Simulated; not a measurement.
Md, 101 electrons, occupied as [Rn] 5f11 6d2 7s2 (not the ground configuration).

Calculated with a radial shooting solver on a logarithmic mesh with Libxc functionals: scalar-relativistic Kohn-Sham, PBE, spin-polarised, spherical densities, finite nucleus; open shells are filled with parallel spins first (spin-orbit coupling, left out, can overturn this in heavy ions); Fermi nuclear charge, rms radius 5.89 fm (estimated from 0.836 A^(1/3) + 0.57 fm).

Energy parts (eV):
total: -968938.47
kinetic: 1190499.17
electron-nucleus: -2499121.69
Hartree: 354929.74
exchange-correlation: -15245.69

Orbitals (lengths in bohr, moments of r in powers of bohr; r(90%) holds 90 % of the orbital's charge):
| orbital | occ. | eigenvalue (eV) | <r^4> | r(90%) | <1/r> |
|---|---|---|---|---|---|
| 1s down | 1 | -146220.9 | 1.171e-07 | 0.0221 | 146.7 |
| 1s up | 1 | -146220.9 | 1.171e-07 | 0.0221 | 146.7 |
| 2s up | 1 | -28381.20 | 0.00001525 | 0.0777 | 34.66 |
| 2s down | 1 | -28381.16 | 0.00001525 | 0.0777 | 34.66 |
| 2p up | 3 | -22708.76 | 0.00001547 | 0.0779 | 27.27 |
| 2p down | 3 | -22708.72 | 0.00001547 | 0.0779 | 27.27 |
| 3s up | 1 | -7380.732 | 0.0005362 | 0.189 | 12.64 |
| 3s down | 1 | -7380.248 | 0.0005362 | 0.189 | 12.64 |
| 3p up | 3 | -5838.755 | 0.0006937 | 0.202 | 10.60 |
| 3p down | 3 | -5838.236 | 0.0006937 | 0.202 | 10.60 |
| 3d up | 5 | -4688.790 | 0.0005440 | 0.190 | 9.712 |
| 3d down | 5 | -4688.367 | 0.0005440 | 0.190 | 9.712 |
| 4s up | 1 | -1985.414 | 0.01034 | 0.393 | 5.543 |
| 4s down | 1 | -1985.093 | 0.01034 | 0.393 | 5.542 |
| 4p up | 3 | -1483.652 | 0.01517 | 0.433 | 4.740 |
| 4p down | 3 | -1483.388 | 0.01516 | 0.433 | 4.740 |
| 4d up | 5 | -1045.434 | 0.01860 | 0.457 | 4.273 |
| 4d down | 5 | -1045.133 | 0.01858 | 0.457 | 4.273 |
| 4f up | 7 | -605.2551 | 0.01866 | 0.459 | 3.933 |
| 4f down | 7 | -604.7825 | 0.01863 | 0.459 | 3.933 |
| 5s up | 1 | -466.4699 | 0.1662 | 0.783 | 2.571 |
| 5s down | 1 | -465.0225 | 0.1657 | 0.782 | 2.575 |
| 5p up | 3 | -305.0399 | 0.2835 | 0.896 | 2.178 |
| 5p down | 3 | -303.2368 | 0.2825 | 0.895 | 2.182 |
| 5d up | 5 | -153.9721 | 0.5348 | 1.05 | 1.836 |
| 5d down | 5 | -151.9370 | 0.5337 | 1.05 | 1.839 |
| 6s up | 1 | -70.7298 | 3.783 | 1.71 | 1.106 |
| 6s down | 1 | -68.8001 | 3.808 | 1.71 | 1.104 |
| 6p up | 3 | -32.1937 | 10.31 | 2.20 | 0.8520 |
| 6p down | 3 | -30.4596 | 10.48 | 2.21 | 0.8492 |
| 5f up | 7 | -15.8634 | 3.120 | 1.59 | 1.308 |
| 5f down | 4 | -13.7762 | 3.237 | 1.60 | 1.305 |
| 7s up | 1 | -5.8144 | 263.7 | 4.97 | 0.3708 |
| 7s down | 1 | -4.7967 | 320.7 | 5.22 | 0.3566 |
| 6d up | 2 | -2.8783 | 181.3 | 4.44 | 0.4737 |
| 6d down | 0 | -1.6430 | 303.6 | 4.98 | 0.4456 |

The highest occupied level is 6d up at -2.878 eV. Spin moment in Bohr magnetons: 5. The spin density at the nucleus is -1.16 e/bohr^3 (1s 0.08, 2s -3.82, 3s -18.51, 4s 18.42, 5s -57.36, 6s 22.08, 7s 37.94). The electron density at the nucleus is 1.496e+07 e/bohr^3 (large components only). The density falls to 0.001 e/bohr^3 at r = 5.04 bohr. Summed over all electrons, <r^2> = 91.28 bohr^2, which gives a Langevin (diamagnetic) susceptibility term of -72.3 x 10^-6 cm^3/mol.

The calculation behind this took 0.36 s of wall time on one thread (processor not recorded).
